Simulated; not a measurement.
Program: an electronic-structure code.

Input file:

```yaml
crystal:
  lattice:
    - [7.53, 0.0, 0.0]
    - [-3.765, 6.521171, 0.0]
    - [0.0, 0.0, 12.0]
  atoms:
    - { symbol: B, position: [-0.00631241, -0.01090648, 0.08207066] }
    - { symbol: "N", position: [0.21577529, 0.1001319, 0.08199173] }
    - { symbol: B, position: [-0.00594426, 0.32184008, 0.08273919] }
    - { symbol: "N", position: [0.21577813, 0.43342571, 0.08202147] }
    - { symbol: B, position: [-0.00591614, 0.65674497, 0.08272614] }
    - { symbol: "N", position: [0.21579625, 0.76683609, 0.08199116] }
    - { symbol: B, position: [0.32683321, -0.01089674, 0.08212812] }
    - { symbol: "N", position: [0.54908786, 0.10014523, 0.08225544] }
    - { symbol: B, position: [0.32682915, 0.32222776, 0.08210338] }
    - { symbol: "N", position: [0.54907455, 0.43341993, 0.08214339] }
    - { symbol: B, position: [0.32697269, 0.65571839, 0.08232496] }
    - { symbol: "N", position: [0.54910633, 0.766791, 0.08235361] }
    - { symbol: B, position: [0.66016663, -0.01107907, 0.08245185] }
    - { symbol: "N", position: [0.88247001, 0.10013491, 0.08211801] }
    - { symbol: B, position: [0.65923172, 0.32185744, 0.08286137] }
    - { symbol: "N", position: [0.88246876, 0.43348814, 0.08587615] }
    - { symbol: B, position: [0.66016796, 0.65571684, 0.08236167] }
    - { symbol: "N", position: [0.88246184, 0.76682949, 0.08198632] }
    - { symbol: Cl, position: [0.88116169, 0.42783889, 0.37081849] }
    - { symbol: H, position: [0.88153145, 0.43210323, 0.26217628] }
basis:
  ecutwfc: 420.0
kpoints:
  mp_grid: { grid: [2, 2, 1] }
hamiltonian:
  xc: pbe
  dispersion: d3bj
scf:
  occupations: { method: gaussian, width: 0.02 }
  lower_state_search: "off"
  max_iter: 60
neb:
  images: 7
  f_tol: 0.05
  initial_path: idpp
  max_iterations: 8
  spring: 10.0
  final_atoms:
    - { symbol: B, position: [0.00335708, -0.00388145, 0.08424885] }
    - { symbol: "N", position: [0.23638986, 0.11263724, 0.10454744] }
    - { symbol: B, position: [0.0106308, 0.33533679, 0.07552456] }
    - { symbol: "N", position: [0.23348184, 0.44467119, 0.06552134] }
    - { symbol: B, position: [0.01063314, 0.66417453, 0.07552487] }
    - { symbol: "N", position: [0.23348499, 0.77769469, 0.06552928] }
    - { symbol: B, position: [0.35131908, -0.00405654, 0.07501312] }
    - { symbol: "N", position: [0.56648803, 0.10945243, 0.07191058] }
    - { symbol: B, position: [0.35131915, 0.34425797, 0.07499478] }
    - { symbol: "N", position: [0.56648728, 0.445915, 0.07188758] }
    - { symbol: B, position: [0.3456268, 0.66725415, 0.06234522] }
    - { symbol: "N", position: [0.5672891, 0.77808658, 0.06158238] }
    - { symbol: B, position: [0.67707821, -3.555e-05, 0.06847692] }
    - { symbol: "N", position: [0.90057466, 0.11103281, 0.07686973] }
    - { symbol: B, position: [0.67591489, 0.33240183, 0.10858184] }
    - { symbol: "N", position: [0.90223577, 0.44555748, 0.08235745] }
    - { symbol: B, position: [0.67707767, 0.66599622, 0.06846614] }
    - { symbol: "N", position: [0.90057486, 0.77842162, 0.07686767] }
    - { symbol: Cl, position: [0.64153093, 0.31525294, 0.27639672] }
    - { symbol: H, position: [0.25961709, 0.12427485, 0.19085348] }
  order_check: false
  n_images: 5
```

Launched with:

```bash
$ dft run input.yaml --threads 1 --pin off --max-ram 3072MiB --backend cpu --events-out ev --progress --plain --runs-dir out
```

What does the program answer?

The input was rejected before any iteration.

```
Error: YAML parse error: error: line 66 column 3: unknown field `n_images`, expected one of images, spring, climbing, order_check, relax_end_points, f_tol, exx_force_gate, max_iterations, max_displacement, density_extrapolation, optimiser, initial_path, freeze_fraction, magnetization_jump, magnetization_bend, levels_near_fermi, parallel_images, constraints, final_atoms
  --> <input>:66:3
   |
64 |     - { symbol: H, position: [0.25961709, 0.12427485, 0.19085348] }
65 |   order_check: false
66 |   n_images: 5
   |   ^ unknown field `n_images`, expected one of images, spring, climbing, order_check, relax_end_points, f_tol, exx_force_gate, max_iterations, max_displacement, density_extrapolation, optimiser, initial_path, freeze_fraction, magnetization_jump, magnetization_bend, levels_near_fermi, parallel_images, constraints, final_atoms
67 | checkpoint: { write: ck, compress: false, write_wavefunctions: fals…
```

The PBE-D3(BJ) path search behind this (20 atoms in its input) lasted 0.05 s of wall time on one thread of AMD EPYC 7R43 (Zen 3). The host was shared, so the time is rough. The program was a development build.
